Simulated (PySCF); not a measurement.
Isomers C5H14Si2:

A. `C=C([SiH3])[Si](C)(C)C`
B. SMILES [SiH3][Si](C(=C)C)(C)C
C. `CCC/C([SiH3])=C\[SiH3]`

Spectrum 1. ¹H NMR (300 MHz, computed): δ 6.54 (q, 1H), 4.18 (d, 3H), 4.16 (s, 3H), 2.50 (t, 2H), 1.57 (m, 2H), 0.97 (t, 3H). ¹³C{¹H} NMR (computed): δ 170.6 (C), 142.7 (CH), 46.6 (CH2), 24.7 (CH2), 13.8 (CH3).

Spectrum 2. ¹H NMR (300 MHz, computed): δ 6.05 (br s, 1H), 5.49 (br s, 1H), 3.29 (s, 3H), 1.98 (s, 3H), 0.28 (s, 6H). ¹³C{¹H} NMR (computed): δ 155.9 (C), 132.7 (CH2), 27.6 (CH3), -1.5 (CH3).

Spectrum 3. ¹H NMR (300 MHz, computed): δ 6.76 (br s, 1H), 6.54 (br s, 1H), 4.24 (s, 3H), 0.15 (s, 9H). ¹³C{¹H} NMR (computed): δ 155.7 (C), 150.9 (CH2), -0.8 (CH3).

PySCF calculation with structure optimised with GFN2-xTB and σ from GIAO-PBE0/pcSseg-1; one conformer, one averaged value for each set of equivalent atoms, no relativistic terms, gas phase.

References, each an isolated molecule treated in the same way: ¹H, ¹³C vs TMS. Where no couplings were computed, multiplicities follow the n + 1 count of equivalent neighbours, and m marks all less simple cases (inequivalent or close neighbours, rings, F or P nearby). Shifts are as computed. Against solution values, carbons near 30 ppm lie about +3 ppm off and those near 130 ppm about +5 ppm. Of 1309 compounds with measured shifts, 239 miss one by over three times the rms of a fit or turn the order of signals round; such compounds aren't used in these exercises.

Problem. Match each spectrum to its structure.

Solution. 1–C, 2–B, 3–A.

- Spectrum 1 (C): 5 ¹³C signals; δC 142.7 is an alkene CH; δC 46.6 is an allylic sp3 CH2.
- Spectrum 2 (B): 4 ¹³C signals; δC 155.9 is a fully substituted alkene carbon; δC 132.7 is a terminal =CH2 carbon.
- Spectrum 3 (A): 3 ¹³C signals; δC 155.7 is a fully substituted alkene carbon; δC 150.9 is a terminal =CH2 carbon.

Timing: 3 timed runs behind this (PBE0/pcSseg-1 NMR shielding; inputs of 21 atoms) took 57 to 71 s of wall time each, on one thread of Arm Neoverse N1. The hosts were shared, so the times are rough.
